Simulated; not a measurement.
Geometry (Å), basis STO-3G:
```xyz
4

Ge    -0.08276     0.53782     0.33166
Cl     1.82798    -0.31650    -0.26016
Cl    -1.66245    -0.72098    -0.47520
H     -0.16581     0.42710     1.88802
```

Output of a run of the program:

```
Functional definition: HF
integrals: 0.01 GiB planned
384 factors; integrals over basis functions are off by at most 2.2e-5 eV
mean field: 0.13 GiB planned
mean field evaluation 1: about -80586.5973 eV, gradient 1.1e1 eV
mean field evaluation 2: about -80586.6164 eV, gradient 1.1e1 eV
mean field evaluation 4: about -80588.3512 eV, gradient 1.0e0 eV
mean field evaluation 8: about -80588.3843 eV, gradient 6.7e-3 eV
mean field evaluation 16: about -80588.3843 eV, gradient 7.0e-6 eV
mean field -80588.38430085 eV, -2961.5684982873 hartree, gradient 7.0e-6 eV, S^2 0.752355; 0 other end points of the search recorded, 0 dependent functions left out
24 core orbitals not correlated, not the lowest: weight in the atoms' cores, before any rotation towards them, 0.960 or more for the frozen orbitals, at most 0.028 for the correlated occupied ones
reference -80588.38430085 eV, -2961.5684982873 hartree; 10, 9 occupied and 3, 4 virtual orbitals, 384 factors
second order -0.90213083 eV of doubles, -0.00000000 eV of singles
coupled cluster: 0.05 GiB planned
cycle   1  -1.12348470 eV  change   -2.2e-1 eV  update   5.3e-2
cycle   2  -1.26053390 eV  change   -1.4e-1 eV  update   2.1e-2
cycle   3  -1.27163489 eV  change   -1.1e-2 eV  update   5.5e-3
cycle   4  -1.27132181 eV  change    3.1e-4 eV  update   2.7e-3
cycle   5  -1.27166505 eV  change   -3.4e-4 eV  update   8.3e-4
cycle   6  -1.27166256 eV  change    2.5e-6 eV  update   2.6e-4
cycle   7  -1.27159527 eV  change    6.7e-5 eV  update   8.8e-5
cycle   8  -1.27161950 eV  change   -2.4e-5 eV  update   3.3e-5
cycle   9  -1.27162309 eV  change   -3.6e-6 eV  update   1.4e-5
perturbative correction -0.03220056 eV, -0.0011833488 hartree
Total energy: -80589.68812450 eV, -2961.6164129227 hartree
```

Question: Write an input that produces this run.

Answer: Several could match; the one computed here: 
Input:
```yaml
crystal:
  periodic: [false, false, false]
  atoms:
    - {symbol: Ge, position_ang: [-0.08275598, 0.53781547, 0.33165785]}
    - {symbol: Cl, position_ang: [1.82797786, -0.31650379, -0.26015654]}
    - {symbol: Cl, position_ang: [-1.66244819, -0.72097814, -0.47520065]}
    - {symbol: H, position_ang: [-0.16581297, 0.42709784, 1.88802085]}
basis:
  gaussian:
    orbitals: STO-3G
magnetization: {spin_polarized: true, initial_magnetization: 1}
correlation: {method: ccsd_t, electrons: outside_noble_gas}
```
